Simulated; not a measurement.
Hf4+, 68 electrons, occupied as [Kr] 4d10 4f14 5s1.5 5p6 5f0.5 (fractional occupations, a model configuration). Method: Dirac Kohn-Sham, BLYP, spin-unpolarised, spherical densities, finite nucleus; open shells fill j = l - 1/2 first; Fermi nuclear charge, rms radius 5.347 fm; computed with a radial shooting solver on a logarithmic mesh with Libxc functionals.

Normalised radial functions P(r) = r R(r) (large component), r in bohr:

| r | 5s1/2 | 4f5/2 | 5f7/2 |
|---|---|---|---|
| 0.003791 | 0.1452 | 0.0000 | 0.0000 |
| 0.004413 | 0.1562 | 0.0000 | 0.0000 |
| 0.005138 | 0.1662 | 0.0000 | 0.0000 |
| 0.006029 | 0.1750 | 0.0000 | 0.0000 |
| 0.007019 | 0.1806 | 0.0000 | 0.0000 |
| 0.008171 | 0.1825 | 0.0000 | 0.0000 |
| 0.009513 | 0.1793 | 0.0001 | 0.0000 |
| 0.01116 | 0.1690 | 0.0001 | 0.0000 |
| 0.013 | 0.1510 | 0.0002 | 0.0000 |
| 0.01513 | 0.1237 | 0.0003 | 0.0001 |
| 0.01761 | 0.0861 | 0.0006 | 0.0001 |
| 0.02067 | 0.0350 | 0.0010 | 0.0002 |
| 0.02406 | -0.0233 | 0.0018 | 0.0003 |
| 0.02801 | -0.0886 | 0.0030 | 0.0005 |
| 0.03261 | -0.1559 | 0.0050 | 0.0008 |
| 0.03827 | -0.2210 | 0.0085 | 0.0014 |
| 0.04455 | -0.2670 | 0.0140 | 0.0023 |
| 0.05186 | -0.2862 | 0.0226 | 0.0037 |
| 0.06038 | -0.2677 | 0.0361 | 0.0060 |
| 0.07085 | -0.1991 | 0.0579 | 0.0097 |
| 0.08249 | -0.0869 | 0.0888 | 0.0150 |
| 0.09603 | 0.0598 | 0.1333 | 0.0225 |
| 0.1118 | 0.2168 | 0.1952 | 0.0331 |
| 0.1312 | 0.3532 | 0.2830 | 0.0482 |
| 0.1527 | 0.4119 | 0.3905 | 0.0667 |
| 0.1778 | 0.3669 | 0.5210 | 0.0891 |
| 0.207 | 0.2075 | 0.6703 | 0.1146 |
| 0.2429 | -0.0560 | 0.8373 | 0.1428 |
| 0.2828 | -0.3307 | 0.9904 | 0.1680 |
| 0.3292 | -0.5405 | 1.1203 | 0.1881 |
| 0.3832 | -0.6030 | 1.2094 | 0.1995 |
| 0.4497 | -0.4620 | 1.2443 | 0.1987 |
| 0.5236 | -0.1497 | 1.2171 | 0.1838 |
| 0.6095 | 0.2611 | 1.1369 | 0.1550 |
| 0.7096 | 0.6671 | 1.0160 | 0.1129 |
| 0.8327 | 0.9838 | 0.8617 | 0.0554 |
| 0.9694 | 1.1188 | 0.7050 | -0.0109 |
| 1.128 | 1.0841 | 0.5514 | -0.0877 |
| 1.314 | 0.9178 | 0.4107 | -0.1739 |
| 1.542 | 0.6709 | 0.2836 | -0.2721 |
| 1.795 | 0.4361 | 0.1869 | -0.3681 |
| 2.089 | 0.2470 | 0.1144 | -0.4595 |
| 2.432 | 0.1204 | 0.0642 | -0.5353 |
| 2.854 | 0.0470 | 0.0311 | -0.5811 |
| 3.323 | 0.0157 | 0.0137 | -0.5784 |
| 3.869 | 0.0042 | 0.0052 | -0.5275 |
| 4.504 | 0.0009 | 0.0016 | -0.4345 |
| 5.285 | 0.0001 | 0.0004 | -0.3107 |
| 6.153 | 0.0000 | 0.0001 | -0.1950 |
| 7.163 | 0.0000 | 0.0000 | -0.1034 |
| 8.338 | 0.0000 | 0.0000 | -0.0452 |
| 9.785 | 0.0000 | 0.0000 | -0.0148 |
| 11.39 | 0.0000 | 0.0000 | -0.0039 |

5s1/2: eigenvalue -112.13 eV, 4 radial nodes at r = 0.0227, 0.0905, 0.235, 0.555 bohr, <r> = 1.12 bohr, 90 % of the charge inside 1.60 bohr. 4f5/2: eigenvalue -63.819 eV, 0 radial nodes, <r> = 0.659 bohr, 90 % of the charge inside 1.11 bohr. 5f7/2 (empty): eigenvalue -18.059 eV, 1 radial node at r = 0.947 bohr, <r> = 3.49 bohr, 90 % of the charge inside 5.14 bohr.

Cost: the run behind this needed 0.2 s on one thread (processor not recorded).
